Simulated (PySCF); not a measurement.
Cartesian coordinates (Å):
```xyz
8

C      1.5611     0.0371     0.1944
C      0.2450     0.0054     0.0301
Si    -1.2510    -0.8986     0.7177
Si    -1.0776     0.8428    -1.0080
H      2.2045     0.7019    -0.3781
H      2.0749    -0.5997     0.9115
H     -1.7760    -0.7421    -0.9273
H     -1.9810     0.6531     0.4597
```
Charge 0, multiplicity 1.

Q: What HOMO–LUMO gap, LUMO, HOMO, dipole moment and total energy does B3LYP-D3(BJ)/def2-TZVP run with PySCF give?

A: 
```json
{
  "HOMO–LUMO gap": "3.78 eV",
  "LUMO": "-2.36 eV",
  "HOMO": "-6.14 eV",
  "dipole_moment": "0.48 D",
  "total_energy": "-657.5931 Ha"
}
```
